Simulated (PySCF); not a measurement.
Substituent effects on chemical shifts

Parent skeleton `[NH2:1][Si:2]1([NH2:3])[CH2:4][CH2:5][CH2:6]1`; one hydrogen on atom 4 is replaced by X. Hydrogens on one atom are averaged.

- coordinates at the GFN2-xTB level
- σ from GIAO-PBE0/pcSseg-1
- program: PySCF 2.14.0 with density-fitted response routines
- rapidly exchanging positions averaged, a single conformation, gas phase, relativity neglected

Chemical shifts δ = σref − σ; $^{15}$N vs NH3; $^{29}$Si and $^{13}$C and $^{1}$H vs TMS, all at this level.

Task: Order these by the shift of N3, most shielded first.
A. X = N(SiH3)2
B. X = F
C. X = CHO
D. X = CONH2
E. X = COO-

Result: D (19.3 ppm), B (23.5 ppm), C (25.4 ppm), A (30.4 ppm), E (42.0 ppm).

Task: Order these by the shift of C6, most shielded first.
A. X = OC2H5
B. X = N(SiH3)2
C. X = CHO
D. X = CH3

Result: B (19.5 ppm), A (21.4 ppm), D (24.9 ppm), C (30.3 ppm).

Task: Order these by the shift of H(C4), most shielded first.
A. X = CONH2
B. X = N(SiH3)2
C. X = OC2H5
D. X = NHSiH3
E. X = F
F. X = CH3

Result: F (1.96 ppm), A (2.81 ppm), D (3.05 ppm), B (3.30 ppm), C (3.93 ppm), E (5.39 ppm).

Experimental scales use liquid or dissolved standards, which lie at an offset from isolated NH3 (liquid NH3: subtract about 20 ppm).

Timing: 9 timed runs behind this (PBE0/pcSseg-1 NMR shielding; inputs of 16 to 24 atoms) needed 54 s to 3.1 min of wall time each (median 1.8 min), on one thread of Arm Neoverse N1 or Intel Xeon at 2.5 GHz. The hosts were shared with other jobs, which can slow a run.
